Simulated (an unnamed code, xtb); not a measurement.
## Relative energy of two structures of GeHO2P

We compare a, a singlet given by its coordinates, with b, `[O]1P[O][Ge]1`, a singlet. Both are isolated molecules in the gas phase, relaxed with PBE0-D3(BJ)/def2-SVP.

a (Å):

```xyz
5

Ge    1.1057    0.1193   -0.4041
O    -0.7955    0.9018   -0.6327
O     0.7601    1.5519    1.0476
P    -0.6484    1.9353    0.5172
H     0.5445   -1.0240    0.5577
```

Close contacts (Å): Ge1–O2 2.07, Ge1–O3 2.07, O2–P4 1.55, O3–P4 1.55, Ge1–H5 1.60.

b (Å):

```xyz
5

Ge    0.4658    1.3369    0.1055
O    -1.2073    0.5900   -0.0156
O     0.9034   -0.3202   -0.5534
P    -0.6834   -0.8351   -0.7283
H    -0.7605   -1.6979    0.4286
```

Estimate E(b) − E(a) at the level CCSD(T)/def2-TZVP.

Calculated at CCSD(T)/def2-TZVP: E(b) − E(a) = −0.174 eV, so structure b lies lower.

Level by level:

```tsv
level	geometry	E(b) − E(a) (eV)	departure from the last row (eV)	job, with rough time for the two
PBE0-D3(BJ)/def2-SVP	PBE0-D3(BJ)/def2-SVP	−0.324	−0.150	optimisation, 33 s
HF/def2-TZVP	PBE0-D3(BJ)/def2-SVP	−0.324	−0.150	part of the CCSD(T) run
MP2/def2-TZVP	PBE0-D3(BJ)/def2-SVP	−0.159	+0.015	part of the CCSD(T) run
CCSD(T)/def2-TZVP	PBE0-D3(BJ)/def2-SVP	−0.174		single point, 2.4 min
```

The levels shown agree on the order. The largest departure from CCSD(T)/def2-TZVP is that of HF/def2-TZVP, 0.150 eV. Levels run at GFN2-xTB geometries aren't shown.

With harmonic frequencies from PBE0-D3(BJ)/def2-SVP (ideal gas, rigid rotor, one conformer each, 298.15 K, 1 atm): on the last row, ΔE + ΔZPE = −0.121, ΔH = −0.134, ΔG = −0.108 eV.

The correlated steps freeze 16 core orbitals; the filled d shell of Ge is correlated, in a basis made for valence electrons. Codes used: unnamed code; the last row on 1 thread of Arm Neoverse V1 on a shared host.

Hardware: 12 timed runs behind this (inputs of 5 atoms), on one thread of Arm Neoverse V1. The machines were shared, and the unnamed code was a development build.
